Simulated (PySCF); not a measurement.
C6H5S2 (doublet state).
Numbering: `[CH2:1][C:2]#[C:3][C@@H:4]1[CH2:5][C:6](=[S:7])[S:8]1` (hydrogens: H9, H10 on C1; H11 on C4; H12, H13 on C5)

Geometry (GFN2-xTB, Å), atoms numbered from 1 in this order:
```xyz
13
C6H5S2 angstrom
C      3.2557   -0.0138   -0.1510
C      1.9509   -0.0889   -0.4515
C      0.7642   -0.1238   -0.7695
C     -0.6148   -0.2649   -1.0184
C     -1.5631    0.6785   -0.2587
C     -2.3136   -0.3893    0.4664
S     -3.5715   -0.3058    1.4730
S     -1.4133   -1.7685   -0.1250
H      3.9989   -0.4118   -0.8187
H      3.5818    0.4347    0.7704
H     -0.8459   -0.3806   -2.0774
H     -1.0371    1.3463    0.4273
H     -2.1964    1.2884   -0.9056
```

The hyperfine couplings belong to this conformer and change with its torsions.

Computed with UKS B3LYP, pcH-1 on C H S, non-relativistic, mean-field spin-orbit, GIAO (PySCF 2.14.0). Isolated species at its GFN2-xTB geometry, gas phase. A GFN2-xTB geometry isn't a minimum of the functional, and hyperfine couplings can be far from their values at a DFT geometry. The SCF solution wasn't tested for stability.

(1) What is the g tensor, term by term?

(2) What are the electron Larmor frequencies g μB B/h along the three axes at 3350 mT?

(3) Average each term over the three axes. Which is largest in size?

(4) In a frozen sample, at which fields do the three g values resonate at 9.5, 34, 94 and 263 GHz (hyperfine left aside), and which band first spreads them over more than twice a line width of 1.0 mT?

Results:

(1) 
| Δg (ppm) | 1 | 2 | 3 |
| --- | --- | --- | --- |
| relativistic mass correction | -161 | -161 | -161 |
| gauge correction | -2 | 25 | 31 |
| orbital Zeeman/spin–orbit | -233 | 1488 | 2223 |
| total | -395 | 1352 | 2093 |

So g = 2.00192, 2.00367, 2.00441 and g_iso = 2.00334; the tensor is rhombic: the two nearest values differ by 30 % of g3 − g1. Axes: g2 points within 8° of the C1–H10 bond.

(2) 93.8651, 93.9470, 93.9817 GHz for g1, g2 and g3, a range of 116.7 MHz.

(3) The orbital-Zeeman/spin–orbit term 1160, the mass correction -161 and the gauge correction 18 ppm, for a total of 1017 ppm. The orbital-Zeeman/spin–orbit term is the largest in size. The mass correction is the same along every axis, so the anisotropy comes from the other two: their spans along these axes are 33 (gauge) and 2456 ppm (orbital Zeeman/spin–orbit).

(4) 
| band | GHz | B(g3) mT | B(g2) mT | B(g1) mT | spread mT |
| --- | --- | --- | --- | --- | --- |
| X | 9.5 | 338.63 | 338.75 | 339.05 | 0.42 |
| Q | 34.0 | 1211.94 | 1212.39 | 1213.44 | 1.51 |
| W | 94.0 | 3350.65 | 3351.89 | 3354.82 | 4.16 |
| J | 263.0 | 9374.70 | 9378.16 | 9386.35 | 11.65 |

The spread grows in proportion to the frequency. W band is the first where it exceeds 2.0 mT.

The largest Mulliken spin populations are on C1 (+0.72), C3 (+0.52), C2 (-0.26) and S8 (+0.12). The angles at C1 add up to 360.0°, so it is planar; its axial dipolar tensor and the negative couplings of its protons fit spin in a p orbital normal to that plane.

The HOMO–LUMO gaps are 3.88 eV among the α and 3.00 eV among the β orbitals.

The PySCF run behind this (13 atoms in its input) took 78 s (wall time) on one thread of Arm Neoverse V2, with a peak memory of 1.1 GiB. The host was shared with other jobs.
